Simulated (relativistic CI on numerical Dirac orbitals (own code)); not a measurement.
Radial Dirac CI calculation of U V: levels, rates and radial parameters.

Command:

```sh
python run_levels.py task.json out
```

Input:

```
atom U  Z=92  charge=4  electrons=88
nucleus A=238  rms_radius_fm=5.8571
hamiltonian dirac-coulomb  breit=on  qed=on  c_scale=1
orbitals kli  potential=per-configuration
slater_scale 0.85
correlation p86
mixing on
configurations
  [Rn] 5f2
  [Rn] 5f 6d
  [Rn] 6d2
  [Rn] 5f 7s
  [Xe] 4f14 5d10 5f2 6s2 6p5 6d
  [Rn] 5f 7p
  [Rn] 5f 5g
  [Xe] 4f14 5d10 5f4 6s2 6p4
  [Rn] 6d 7s
  [Xe] 4f14 5d10 5f3 6s2 6p5
  [Rn] 5f 7d
  [Xe] 4f14 5d10 5f2 6s2 6p4 6d2
  [Rn] 5f 8s
  [Rn] 7s2
  [Rn] 5f 6f
  [Rn] 6f2
  [Xe] 4f14 5d10 5f 6s2 6p5 6d2
  [Xe] 4f14 5d10 5f2 6s2 6p5 6f
  [Rn] 6d 6f
  [Rn] 6d 7p
end
```

Hardware: one thread of Neoverse-V1, on a shared host. Rates were computed among at most 200 levels.

Problem. How large is the problem, and how long does it take?

Solution. 10334 determinants at the lowest M give 10334 levels; 189 SCF iterations in all; about 89 s of CPU and 0.82 GiB at the peak.
